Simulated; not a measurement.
Series: 14-atom H-ended GeSn nanodots. Isolated molecules, 0 K electronic values unless said otherwise. Each species was relaxed from one start; no search for lower structures was made at this level. In the def2 sets, heavy atoms carry core potentials. All members: neutral, multiplicity 1. Level: PBE0-D3(BJ)/def2-SVP // PBE-D3(BJ)/def2-SVP.  The sites of the replaced atoms aren't shown; other arrangements give other values. Orbital energies are measured against the vacuum level.

```json
[
 {"species": "Ge14H20 nanodot", "k (number of Sn atoms)": "0", "LUMO (eV)": "-0.83"},
 {"species": "Ge13Sn1H20 nanodot, form with Sn on one chosen set of sites", "k (number of Sn atoms)": "1", "LUMO (eV)": "-0.98"},
 {"species": "Ge12Sn2H20 nanodot, form with Sn on one chosen set of sites", "k (number of Sn atoms)": "2", "LUMO (eV)": "-1.05"},
 {"species": "Ge11Sn3H20 nanodot, form with Sn on one chosen set of sites", "k (number of Sn atoms)": "3", "LUMO (eV)": "withheld"},
 {"species": "Ge10Sn4H20 nanodot, form with Sn on one chosen set of sites", "k (number of Sn atoms)": "4", "LUMO (eV)": "-1.11"},
 {"species": "Ge6Sn8H20 nanodot, form with Sn on one chosen set of sites", "k (number of Sn atoms)": "8", "LUMO (eV)": "-1.53"}
]
```

Task: Fit LUMO = a + b·x to the 5 complete rows by least squares, with x = k, the number of Sn atoms. Give a, b and the rms residual, and predict the withheld value.

Result: Means of the 5 rows: x̄ = 3, ȳ = -1.1 eV. Σ(x − x̄)² = 40 and Σ(x − x̄)(y − ȳ) = -3.26, so b = -0.081 and a = ȳ − b·x̄ = -0.857 eV. The rms residual is 0.043 eV. At x = 3 the line gives -1.10 eV. The run for Ge11Sn3H20 nanodot, form with Sn on one chosen set of sites gave -1.08 eV, so the line is off by 0.02 eV, within twice the rms residual.

Codes: unnamed code.
